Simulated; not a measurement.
Species: Es4+. Configuration: [Rn] 5f9 (the NIST ground configuration). All-electron calculation, Dirac Kohn-Sham, PW91, spin-unpolarised, spherical densities, point nucleus; open shells fill j = l - 1/2 first. Program: a radial shooting solver on a logarithmic mesh with Libxc functionals.

Radial electron density D(r) = 4 pi r^2 rho(r):

| r (bohr) | D(r) (e/bohr) |
|---|---|
| 0.001265 | 46.46 |
| 0.001461 | 54.50 |
| 0.001701 | 64.07 |
| 0.001981 | 74.73 |
| 0.002306 | 86.38 |
| 0.002684 | 98.80 |
| 0.003125 | 111.6 |
| 0.003638 | 124.4 |
| 0.004235 | 136.4 |
| 0.00493 | 146.8 |
| 0.00574 | 154.9 |
| 0.006682 | 159.7 |
| 0.007779 | 161.0 |
| 0.008984 | 158.7 |
| 0.01046 | 153.5 |
| 0.01218 | 146.9 |
| 0.01417 | 141.2 |
| 0.0165 | 139.2 |
| 0.01921 | 143.1 |
| 0.02236 | 153.7 |
| 0.02603 | 169.0 |
| 0.03031 | 184.5 |
| 0.03528 | 194.1 |
| 0.04108 | 193.4 |
| 0.04782 | 182.3 |
| 0.05567 | 167.5 |
| 0.06429 | 159.1 |
| 0.07485 | 163.5 |
| 0.08713 | 178.9 |
| 0.1014 | 191.9 |
| 0.1181 | 187.6 |
| 0.1375 | 163.7 |
| 0.16 | 135.8 |
| 0.1863 | 124.2 |
| 0.2169 | 132.9 |
| 0.2525 | 143.5 |
| 0.294 | 135.0 |
| 0.3422 | 105.7 |
| 0.3984 | 73.58 |
| 0.4601 | 55.73 |
| 0.5356 | 50.52 |
| 0.6236 | 48.78 |
| 0.7259 | 42.95 |
| 0.8451 | 33.89 |
| 0.9838 | 25.51 |
| 1.145 | 19.27 |
| 1.333 | 14.31 |
| 1.552 | 9.797 |
| 1.807 | 5.826 |
| 2.104 | 2.891 |
| 2.449 | 1.162 |
| 2.828 | 0.3973 |
| 3.293 | 0.1004 |
| 3.833 | 0.01819 |
| 4.462 | 0.002218 |
| 5.195 | 0.0001793 |

D(r) has 4 maxima, at r = 0.00759, 0.0376, 0.106, 0.259 bohr, and minima at 0.0162, 0.0664, 0.186 bohr, inside which lie 2.12, 10.80, 30.26 electrons.

Cost: the calculation behind this took 0.27 s (wall time) on one thread of Arm Neoverse V1. The host was shared with other jobs, which can slow a run.
